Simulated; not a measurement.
Results of a calculation; reference values are marked as such.
How relativity changes the ionisation of the dubnium ion Db+ ([Rn] 5f14 6d2 7s2) to Db2+ ([Rn] 5f14 6d2 7s1). Spin-unpolarised spherical Kohn-Sham, PBEsol, point nucleus unless stated (finite: rms radius 5.9599 fm), a radial shooting solver on a logarithmic mesh with Libxc functionals. A level marked "c x" has the speed of light scaled by that factor and shares open shells by 2j + 1; other Dirac levels either fill j = l - 1/2 first or share by 2j + 1.

| level | E(Db+) (hartree) | E(Db2+) (hartree) | IE (eV) | HOMO | <r> HOMO (bohr) |
|---|---|---|---|---|---|
| non-rel. | -35124.1430 | -35123.6434 | 13.594 | 7s | 3.490 |
| scalar-rel. | -39510.3756 | -39509.7481 | 17.076 | 6d | 2.284 |
| scalar-rel., finite nucleus | -39439.0738 | -39438.4486 | 17.012 | 6d | 2.282 |
| Dirac, 2j+1 shares | -39783.5585 | -39782.9312 | 17.071 | 6d5/2 | 2.358 |
| Dirac, low j first | -39783.6175 | -39782.9970 | 16.884 | 6d3/2 | 2.213 |
| Dirac, 2j+1 shares, finite nucleus | -39709.8529 | -39709.2279 | 17.007 | 6d5/2 | 2.356 |
| Dirac, c x 1.5 | -36772.6674 | -36772.1272 | 14.700 | 7s1/2 | 3.262 |
| Dirac, c x 2 | -35995.9436 | -35995.4231 | 14.162 | 7s1/2 | 3.367 |
| Dirac, c x 100 | -35124.4679 | -35123.9684 | 13.595 | 7s1/2 | 3.490 |

NIST Atomic Spectra Database: 14 eV (theoretical). The relativistic part of the total energy of Db+ is -4586 hartree (Dirac, 2j+1 shares, finite nucleus), 13 % of the non-relativistic value. Spin polarisation and multiplet splitting of open shells are left out at every level.

Beside tabulated values, note that relativity, absent from the non-relativistic runs, is large for the heavy elements, and spin-unpolarised runs miss the spin-polarisation part of the exchange energy of open shells, and scalar-relativistic runs lack spin-orbit coupling.

Timing: 18 timed runs behind this took 0.23 to 0.35 s of wall time each (median 0.34 s), on one thread (processor not recorded).
